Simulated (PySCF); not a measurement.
# Cost against result

Saddle point of CH3BClF, closed shell (CH₃BClF ([CH3][B]([F])[Cl]) → CH₂BCl ([CH2][B][Cl]) + HF; bonds formed: F2–H4; bonds broken: B1–F2, C3–H4), PBE0-D4/def2-TZVP structure:

| atom | x (Å) | y (Å) | z (Å) |
| --- | --- | --- | --- |
| B1 | 0.3571 | 0.2522 | 0.5385 |
| F2 | 0.4380 | -1.4697 | 0.6102 |
| C3 | -0.5680 | 0.4011 | -0.5282 |
| H4 | 0.2067 | -1.1438 | -0.3395 |
| Cl5 | 1.5732 | 0.9280 | 1.5334 |
| H6 | -0.6032 | 1.3066 | -1.1223 |
| H7 | -1.4038 | -0.2744 | -0.6920 |

Barriers are electronic and count from the start structure reached by relaxing down the imaginary mode.

PySCF 2.14 with density fitting (its default auxiliary sets; JK sets also for MP2 and CCSD(T)); basis: as named in each row; cores frozen in the correlated methods. B3LYP uses VWN-RPA correlation. Extrapolation: Hartree–Fock as exp(−7.88 √X), correlation as X^−2.97.

Times are rough, for one single point on 4 threads of a shared host (Arm Neoverse V2).

The estimate by CCSD(T) at an estimated basis limit (MP2 extrapolated from triple and quadruple zeta, plus CCSD(T) − MP2 in triple zeta) is 4.004 eV.

```tsv
method	basis	time (s)	barrier (eV)	method less estimate
HF	STO-3G	under 1	6.063	2.059
B3LYP-D4	6-31G	2	4.141	0.137
PBE0-D4	def2-SVP	3	4.012	0.008
PBE-D4	def2-SVP	3	3.755	-0.248
MP2	def2-QZVPP	3	3.976	-0.028
SPW92	def2-TZVPP	6	3.553	-0.451
PBE0-D4	def2-TZVPP	7	3.934	-0.070
B3LYP-D4	def2-TZVPP	7	3.960	-0.044
CCSD(T)	def2-SVP	7	4.168	0.164
BHLYP-D4	def2-TZVPP	8	4.253	0.249
PBE-D4	def2-TZVPP	8	3.676	-0.328
r2SCAN-D4	def2-TZVPP	18	3.898	-0.106
wB97M-V	def2-TZVPP	100	3.951	-0.053
CCSD(T)	def2-TZVPP	210	4.024	0.020
```

All methods are single points on the PBE0-D4 structures.

No T1 diagnostic of these runs exceeds 0.013.

Labels in which every atom is bracketed show which atoms are joined, not bond orders.
